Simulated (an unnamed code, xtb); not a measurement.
**C6H4ClNS: 4 structures ranked**

4 gas-phase structures of C6H4ClNS, from a drawn sample of its isomers (lower ones may exist). Each was relaxed with GFN2-xTB:

A. `Clc1cc2sccc2[nH]1`, a singlet
B. `Clc1cc2[nH]ccc2s1`, a singlet
C. `Clc1csc2cc[nH]c12`, a singlet
D. `ClCC#Cc1nccs1`, a singlet

Q: Estimate their order in r2SCAN-D4/def2-SVP energy at these geometries, lowest first.

A: Calculated order at r2SCAN-D4/def2-SVP: C (0.000), A (0.010), B (0.073), D (1.887) eV. Less than 1 kcal/mol parts C and A, so the order within that pair means little.

Energies above the lowest of each column, in eV; the last columns are at PBE-D3(BJ)/def2-SVP geometries and were run for some of them only (a dash: not run or not comparable):

```json
{"structure": "C", "GFN2-xTB": "0.000", "HF/STO-3G": "0.000", "r2SCAN-D4/def2-SVP": "0.000", "PBE-D3(BJ)/def2-SVP": "0.000", "CCSD(T)/def2-SVP + ΔMP2/def2-TZVPP": "0.000"}
{"structure": "A", "GFN2-xTB": "0.018", "HF/STO-3G": "0.046", "r2SCAN-D4/def2-SVP": "0.010", "PBE-D3(BJ)/def2-SVP": "0.012", "CCSD(T)/def2-SVP + ΔMP2/def2-TZVPP": "0.049"}
{"structure": "B", "GFN2-xTB": "0.103", "HF/STO-3G": "0.048", "r2SCAN-D4/def2-SVP": "0.073", "PBE-D3(BJ)/def2-SVP": "0.065", "CCSD(T)/def2-SVP + ΔMP2/def2-TZVPP": "0.101"}
{"structure": "D", "GFN2-xTB": "1.859", "HF/STO-3G": "1.875", "r2SCAN-D4/def2-SVP": "1.887", "PBE-D3(BJ)/def2-SVP": "–", "CCSD(T)/def2-SVP + ΔMP2/def2-TZVPP": "–"}
```

Every level run on C puts it lowest or level with the lowest. Frequencies (GFN2-xTB) were run for A, B, C alone. ΔMP2 is the change of the MP2 energy from the smaller to the larger basis.

Over these structures GFN2-xTB departs from r2SCAN-D4/def2-SVP by 0.016 eV on average once a common shift is removed. The r2SCAN-D4/def2-SVP energy: about 2.5 s on a shared host (unnamed code).

Hardware used for the timed runs behind this: 4 threads of Arm Neoverse V1. The machines were shared, and the unnamed code was a development build.
